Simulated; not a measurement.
Isoelectronic series with 20 electrons, all held in the configuration [Ar] 3d2, which need not be the ground one along the series. Method: scalar-relativistic Kohn-Sham, LDA (Slater exchange, Perdew-Wang correlation), spin-polarised, spherical densities, point nucleus; open shells are filled with parallel spins first (spin-orbit coupling, left out, can overturn this in heavy ions); computed with a radial shooting solver on a logarithmic mesh with Libxc functionals. Total energies (hartree) and mean radii <r> (bohr) (* marks an orbital that is empty in some or all of the ions):

Tm49+: E (hartree) -11372.8311; 4s down* 0.3958; 4s up* 0.3953; 3d down* 0.1811; 3d up 0.1809; 3p down 0.2043; 3p up 0.2041; 3s down 0.2080
Lu51+: E (hartree) -12126.4378; 4s down* 0.3810; 4s up* 0.3805; 3d down* 0.1748; 3d up 0.1746; 3p down 0.1972; 3p up 0.1970; 3s down 0.2004
Ta53+: E (hartree) -12908.9347; 4s down* 0.3671; 4s up* 0.3667; 3d down* 0.1689; 3d up 0.1687; 3p down 0.1905; 3p up 0.1903; 3s down 0.1933
Re55+: E (hartree) -13721.0195; 4s down* 0.3541; 4s up* 0.3537; 3d down* 0.1634; 3d up 0.1632; 3p down 0.1842; 3p up 0.1840; 3s down 0.1865
Ir57+: E (hartree) -14563.4434; 4s down* 0.3418; 4s up* 0.3414; 3d down* 0.1582; 3d up 0.1580; 3p down 0.1783; 3p up 0.1781; 3s down 0.1801
Au59+: E (hartree) -15437.0178; 4s down* 0.3302; 4s up* 0.3299; 3d down* 0.1534; 3d up 0.1532; 3p down 0.1727; 3p up 0.1725; 3s down 0.1740
Tl61+: E (hartree) -16342.6200; 4s down* 0.3192; 4s up* 0.3189; 3d down* 0.1488; 3d up 0.1486; 3p down 0.1674; 3p up 0.1672; 3s down 0.1682
Bi63+: E (hartree) -17281.2014; 4s down* 0.3088; 4s up* 0.3085; 3d down* 0.1444; 3d up 0.1443; 3p down 0.1623; 3p up 0.1622; 3s down 0.1627
At65+: E (hartree) -18253.7960; 4s down* 0.2989; 4s up* 0.2986; 3d down* 0.1403; 3d up 0.1402; 3p down 0.1576; 3p up 0.1574; 3s down 0.1575
Fr67+: E (hartree) -19261.5310; 4s down* 0.2895; 4s up* 0.2892; 3d down* 0.1364; 3d up 0.1363; 3p down 0.1531; 3p up 0.1529; 3s down 0.1525
Ac69+: E (hartree) -20305.6387; 4s down* 0.2805; 4s up* 0.2802; 3d down* 0.1328; 3d up 0.1326; 3p down 0.1488; 3p up 0.1486; 3s down 0.1477
Pa71+: E (hartree) -21387.4715; 4s down* 0.2719; 4s up* 0.2717; 3d down* 0.1292; 3d up 0.1291; 3p down 0.1447; 3p up 0.1445; 3s down 0.1430
Np73+: E (hartree) -22508.5188; 4s down* 0.2637; 4s up* 0.2634; 3d down* 0.1259; 3d up 0.1258; 3p down 0.1407; 3p up 0.1406; 3s down 0.1386

Run times: 13 timed runs behind this took 0.14 to 0.15 s of wall time each (median 0.14 s), on one thread (processor not recorded).
